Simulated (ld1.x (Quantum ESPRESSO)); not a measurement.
## Scattering properties, TM potential for Pt

platinum, norm-conserving Troullier–Martins (Kleinman–Bylander form), made with ld1.x (Quantum ESPRESSO) 7.5 (PW91, scalar-relativistic). Core [Kr] 4d10, reference 4f14 5s2 5p6 5d9 6s0.5 6p0.5. Waves: 5p (bound): rc 1.60 bohr; 5d (bound): rc 2.20 bohr; 4f (bound): rc 0.90 bohr; 5s (bound): rc 1.35 bohr. Local part: the s channel. Core correction: none.

Occupied shells without a wave of their own: 6p, 6s. They enter only through the test configuration that unscreens the potential.

The phase is arctan(r·u′/u) with u = r·R(r), unwrapped; energies in Ry, scanned from -10 to 5 Ry. A pole is an energy at which the radial function vanishes at the test radius. The pseudo phase is shifted by a multiple of π to meet the all-electron one at the reference energy, and phase errors are pseudo minus all-electron; the curves can meet again beyond the range given. Levels narrower than the energy grid can be missing from the lists of poles. n/a: not evaluated, since a narrow level or a reset projector energy made the automatic matching unsafe.

```json
{"channel": "s", "radius (bohr)": "2.40", "reference energy (Ry)": "-7.57", "poles, all-electron": "-7.55, 2.53", "poles, pseudo": "-7.55, 1.79", "unbroken range about the reference energy with phases within 0.05 rad": "below -1.5", "phase error 1 Ry above the reference energy (rad)": "-0.000"}
{"channel": "p", "radius (bohr)": "2.40", "reference energy (Ry)": "-4.20", "poles, all-electron": "-4.12, 4.57", "poles, pseudo": "-4.12, 4.29", "unbroken range about the reference energy with phases within 0.05 rad": "below 0.3", "phase error 1 Ry above the reference energy (rad)": "-0.000"}
{"channel": "d", "radius (bohr)": "2.40", "reference energy (Ry)": "-0.53", "poles, all-electron": "0.06", "poles, pseudo": "0.06", "unbroken range about the reference energy with phases within 0.05 rad": "the whole range", "phase error 1 Ry above the reference energy (rad)": "+0.000"}
{"channel": "f", "radius (bohr)": "2.40", "reference energy (Ry)": "-5.24", "poles, all-electron": "4.33", "poles, pseudo": "4.49", "unbroken range about the reference energy with phases within 0.05 rad": "n/a", "phase error 1 Ry above the reference energy (rad)": "n/a"}
```

A Bessel basis up to 400 Ry misses an occupied level by 0.03 Ry, so cutoffs and ghosts were not judged. The potential misses its own reference levels by up to 1.0 eV, so it is not fit for use.

Phases in the d channel:

```csv
E (Ry),all-electron,pseudo
-10.00,1.438,1.438
-9.76,1.436,1.436
-9.52,1.435,1.435
-9.28,1.433,1.433
-9.04,1.431,1.431
-8.80,1.429,1.429
-8.56,1.427,1.427
-8.32,1.425,1.425
-8.08,1.423,1.423
-7.84,1.420,1.420
-7.60,1.418,1.418
-7.36,1.415,1.415
-7.12,1.413,1.413
-6.88,1.410,1.410
-6.64,1.407,1.407
-6.40,1.403,1.403
-6.16,1.400,1.400
-5.92,1.396,1.396
-5.68,1.392,1.393
-5.44,1.388,1.388
-5.20,1.384,1.384
-4.96,1.379,1.379
-4.72,1.373,1.373
-4.48,1.368,1.368
-4.24,1.361,1.361
-4.00,1.354,1.354
-3.76,1.346,1.346
-3.52,1.337,1.337
-3.28,1.327,1.327
-3.04,1.315,1.315
-2.80,1.301,1.301
-2.56,1.283,1.283
-2.32,1.262,1.262
-2.08,1.234,1.234
-1.84,1.196,1.196
-1.60,1.140,1.140
-1.36,1.046,1.046
-1.12,0.858,0.858
-0.88,0.353,0.353
-0.64,-0.709,-0.709
-0.40,-1.269,-1.269
-0.16,-1.476,-1.475
0.08,-1.579,-1.579
0.32,-1.645,-1.645
0.56,-1.695,-1.694
0.80,-1.736,-1.735
1.04,-1.774,-1.773
1.28,-1.812,-1.811
1.52,-1.853,-1.852
1.76,-1.899,-1.898
2.00,-1.955,-1.953
2.24,-2.026,-2.023
2.48,-2.121,-2.117
2.72,-2.256,-2.250
2.96,-2.458,-2.449
3.20,-2.765,-2.750
3.44,-3.181,-3.162
3.68,-3.602,-3.585
3.92,-3.918,-3.905
4.16,-4.126,-4.117
4.40,-4.263,-4.257
4.64,-4.358,-4.353
4.88,-4.426,-4.423
```

Time and hardware: the run behind this needed 5.6 s on one thread (processor not recorded).
